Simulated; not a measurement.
cis-MnBr(CO)4(phosphinine) (C₉H₅BrMnO₄P), 21 atoms. Hardware: 2 threads of AMD EPYC 7R13 on a shared host and a share (18 GiB) of an NVIDIA H100 80GB HBM3.

Correlated methods freeze 32 core orbitals; core or outer-core shells of Br, Mn are correlated, in sets that lack core-valence functions. Single mean-field runs in def2-TZVP are fitted with def2-universal-jkfit.

**Question.** How many basis functions does each of these runs have, and roughly what does it cost? r2SCAN-D4/def2-TZVP, charge 0 singlet, energy, from earlier orbitals; PBE-D4/def2-SVP, charge 0 singlet, energy, from earlier orbitals; PBE-D4/def2-SVP, charge 0 singlet, relaxation, 15 steps; HF/STO-3G, charge 0 singlet, energy; PBE0-D4/def2-TZVP, charge 0 singlet, energy, from earlier orbitals; CCSD(T)/def2-SVP, charge 0 singlet, energy, from earlier orbitals; PBE-D4/def2-TZVP, charge 0 singlet, energy and forces, from earlier orbitals; MP2/def2-TZVP, charge 0 singlet, energy, from earlier orbitals; PBE0-D4/def2-SVP, charge 0 singlet, energy, from earlier orbitals; B97M-V/def2-TZVP, charge 0 singlet, energy, from earlier orbitals.

**Answer.** Other jobs shared the machine, so times can vary by a factor of up to 3.

```json
{"run": "PBE-D4/def2-SVP, charge 0 singlet, energy, from earlier orbitals", "functions": "288", "fitting or Cholesky vectors": "3263", "wall time": "2.2 s", "peak host memory (GiB)": "0.95"}
{"run": "PBE0-D4/def2-SVP, charge 0 singlet, energy, from earlier orbitals", "functions": "288", "fitting or Cholesky vectors": "2898", "wall time": "2.7 s", "peak host memory (GiB)": "0.94"}
{"run": "HF/STO-3G, charge 0 singlet, energy", "functions": "115", "fitting or Cholesky vectors": "1553", "wall time": "2.8 s", "peak host memory (GiB)": "0.77"}
{"run": "PBE0-D4/def2-TZVP, charge 0 singlet, energy, from earlier orbitals", "functions": "563", "fitting or Cholesky vectors": "1731", "wall time": "2.8 s", "peak host memory (GiB)": "1"}
{"run": "r2SCAN-D4/def2-TZVP, charge 0 singlet, energy, from earlier orbitals", "functions": "563", "fitting or Cholesky vectors": "1731", "wall time": "3.4 s", "peak host memory (GiB)": "1"}
{"run": "PBE-D4/def2-TZVP, charge 0 singlet, energy and forces, from earlier orbitals", "functions": "563", "fitting or Cholesky vectors": "1731", "wall time": "3.7 s", "peak host memory (GiB)": "1"}
{"run": "B97M-V/def2-TZVP, charge 0 singlet, energy, from earlier orbitals", "functions": "563", "fitting or Cholesky vectors": "1731", "wall time": "4.2 s", "peak host memory (GiB)": "1.2"}
{"run": "MP2/def2-TZVP, charge 0 singlet, energy, from earlier orbitals", "functions": "563", "fitting or Cholesky vectors": "3824", "wall time": "5.5 s", "peak host memory (GiB)": "1.1"}
{"run": "CCSD(T)/def2-SVP, charge 0 singlet, energy, from earlier orbitals", "functions": "288", "fitting or Cholesky vectors": "2898", "wall time": "24 s", "peak host memory (GiB)": "2.5"}
{"run": "PBE-D4/def2-SVP, charge 0 singlet, relaxation, 15 steps", "functions": "288", "fitting or Cholesky vectors": "3263", "wall time": "39 s", "peak host memory (GiB)": "0.96"}
```
